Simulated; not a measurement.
The numbers below are computed, except where a source is named.
Trend from Rf to Hs: ionisation energy by Delta-SCF between NIST ground configurations, and size. Level of theory: Dirac Kohn-Sham, PBEsol, spin-unpolarised, spherical densities, finite nucleus; open shells fill j = l - 1/2 first; Fermi nuclear charge, rms radius of each element as measured or else 0.836 A^(1/3) + 0.57 fm (a radial shooting solver on a logarithmic mesh with Libxc functionals).

| species | configuration | configuration of the ion | IE (eV) | NIST (eV) | kind | -e(HOMO) (eV) | outermost | <r> outermost (bohr) |
|---|---|---|---|---|---|---|---|---|
| Rf | [Rn] 5f14 6d2 7s2 | [Rn] 5f14 6d1 7s2 | 6.060 | 6.02 | theory | 2.440 (6d3/2) | 7s1/2 | 3.30 |
| Db | [Rn] 5f14 6d3 7s2 | [Rn] 5f14 6d2 7s2 | 7.108 | 6.8 | theory | 3.250 (6d3/2) | 7s1/2 | 3.16 |
| Sg | [Rn] 5f14 6d4 7s2 | [Rn] 5f14 6d3 7s2 | 8.115 | 7.8 | semi-emp. | 4.036 (6d3/2) | 7s1/2 | 3.03 |
| Bh | [Rn] 5f14 6d5 7s2 | [Rn] 5f14 6d4 7s2 | 7.520 | 7.7 | semi-emp. | 3.468 (6d5/2) | 7s1/2 | 2.91 |
| Hs | [Rn] 5f14 6d6 7s2 | [Rn] 5f14 6d5 7s2 | 8.445 | 7.6 | semi-emp. | 4.193 (6d5/2) | 7s1/2 | 2.80 |

Reference values: NIST Atomic Spectra Database (exp. = measured, semi-emp. = semi-empirical, theory = theoretical value adopted there). Spin polarisation and multiplet splitting are left out, so open shells lie too high by an amount that depends on their filling.

Beside tabulated values, note that spin-unpolarised runs miss the spin-polarisation part of the exchange energy of open shells.

Run times: 10 timed runs behind this needed 0.3 to 0.33 s of wall time each (median 0.31 s), on one thread (processor not recorded).
